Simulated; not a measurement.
Q: Charge is removed step by step from the 7s1/2 level of neutral roentgenium, starting from [Rn] 5f14 6d10 7s1. Calculated with a radial shooting solver on a logarithmic mesh with Libxc functionals: Dirac Kohn-Sham, BLYP, spin-unpolarised, spherical densities, finite nucleus; Fermi nuclear charge, rms radius 6.05 fm (estimated from 0.836 A^(1/3) + 0.57 fm). At the starting occupation the eigenvalue is -8.322 eV. Estimate the energy to remove one whole electron from this level, the eigenvalue at the end, and how far E(n) bends from a straight line.

A: Delta-SCF 12.249 eV; final eigenvalue -16.312 eV; the deviation from the straight line is -1.000 eV at 0.5 electron removed, the largest on the grid computed. Slater's transition state (half an electron removed) gives 12.216 eV. Integrating minus the eigenvalue over the occupation (Janak's theorem) gives 12.249 eV. The mean slope of the eigenvalue, de/dn, is 7.99 eV per electron.

Cost: 11 timed runs behind this took 0.21 to 0.23 s of wall time each (median 0.22 s), on one thread (processor not recorded).
